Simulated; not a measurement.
One composition, many first guesses: NbH4. Multiplicity 2 throughout.

Method: CCSD(T)/def2-TZVP with def2 ECPs, unrestricted, no frozen orbitals.

```
                                          start                                                                                                                                          first stationary point          final structure  point group  ΔE (kcal/mol)…
-  --------------------------------------------  --------------------------------------------------------------------------------------------------------------------------------------------------------------  -----------------------  -----------  -------------…
A                                   tetrahedral                                                                                                                                      saddle of unresolved order  same bonds, tetrahedral          D2d            0.0…
B                        trigonal monopyramidal                                                                                                                                                      not tested  same bonds, tetrahedral          D2d            0.0…
C                                 square planar  saddle of order 4 (D4h; square planar; against the end: H–Nb 1.85 against 1.76 Å; sorted bond angles differing by up to 68°, perhaps another electronic state)  same bonds, tetrahedral          D2d            0.0…
D                                        seesaw                                                                                                                                                         minimum  same bonds, tetrahedral          D2d            0.0…
E  square pyramidal with the centre at the apex                       saddle of order 2 (C4v; four-coordinate with largest angles of 122° and 122°; against the end: sorted bond angles differing by up to 31°)  same bonds, tetrahedral          D2d            0.0…
```

A symmetric start tends to keep its symmetry and may stop on a saddle point; those of C and E were followed down their imaginary modes, while A's was not, so its final structure is its first stationary point. The D2d structures are slightly distorted tetrahedra of two kinds with practically the same energy: flattened (as from A and D) and elongated (as from C). A and D end on practically the same geometry, so their different labels mark no real difference: whether the flattened form is a minimum or a saddle is not settled here. ΔE is the electronic energy of the final structure above the lowest one found. Bonds are judged by distance (1.2 times the sum of covalent radii, 1.32 for bridging hydrogen, 1.5 where pieces are held stiffly; atoms across a flat four-ring of two O, N, S or halogen bridges, and doubly bridged s-block atoms, are not joined). An optimiser finds the nearest stationary point, so a lower structure may exist.
Frozen orbitals beyond the core potentials: 0. Spin–orbit coupling is left out, which matters for heavy atoms. The multiplicity was held at 2; other spin states were not compared, and one may lie lower.
